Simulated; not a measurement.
C6H5CuO (SMILES [O+]#[C-]->[Cu+].c1cc[cH-]c1), singlet, at a GFN2-xTB geometry (such geometries of metal compounds can be far from the true shape). Base run: B3LYP/pcseg-1.

Input for the program:
Input:
```yaml
crystal:
  periodic: [false, false, false]
  atoms:
    - {symbol: Cu, position_ang: [0.18570993, 0.08131519, 0.31045826]}
    - {symbol: C, position_ang: [-1.69158748, -0.52365510, -0.52738324]}
    - {symbol: C, position_ang: [-0.70150524, -1.47033567, -0.87167620]}
    - {symbol: C, position_ang: [0.28648960, -0.81046375, -1.63550854]}
    - {symbol: C, position_ang: [-0.09297826, 0.54404009, -1.76328993]}
    - {symbol: C, position_ang: [-1.31549713, 0.72129759, -1.07843083]}
    - {symbol: H, position_ang: [-2.61114127, -0.73229888, -0.00827553]}
    - {symbol: H, position_ang: [-0.73605161, -2.52519129, -0.66032254]}
    - {symbol: H, position_ang: [1.13508477, -1.27547793, -2.10692370]}
    - {symbol: H, position_ang: [0.41642099, 1.28977982, -2.34892538]}
    - {symbol: H, position_ang: [-1.89887404, 1.62548294, -1.05188948]}
    - {symbol: O, position_ang: [1.63071372, 0.71402643, 2.72612537]}
    - {symbol: C, position_ang: [1.05895574, 0.46367574, 1.77029609]}
basis:
  gaussian:
    orbitals: pcseg-1.json
hamiltonian:
  xc: b3lyp
```
The basis file holds pcseg-1 in the JSON format of the Basis Set Exchange.

Each row names what was changed in the base input (with any setting that the change needs).

```json
[
 {"change": "base", "ΔE vs base (µEh)": "0.0"},
 {"change": "accuracy = high", "ΔE vs base (µEh)": "-28.3"},
 {"change": "forces = on", "ΔE vs base (µEh)": "-28.9"},
 {"change": "final_grid = 6, 12, 29", "ΔE vs base (µEh)": "16.3"},
 {"change": "point_charge = charge:0.5 position_ang:6.4964, -1.2633, -0.6712", "ΔE vs base (µEh)": "171"},
 {"change": "fitting.mean_field = def2-universal-JKFIT", "ΔE vs base (µEh)": "-99.1"},
 {"change": "lower_state_search = light", "ΔE vs base (µEh)": "0.0"},
 {"change": "nuclear_model = gaussian", "ΔE vs base (µEh)": "5184"},
 {"change": "lower_state_search = full", "ΔE vs base (µEh)": "0.0"},
 {"change": "final_grid = 4, 8, 17", "ΔE vs base (µEh)": "640"},
 {"change": "point_charge = charge:1.0 position_ang:-2.0309, -0.9964, 6.0987", "ΔE vs base (µEh)": "-1075"}
]
```
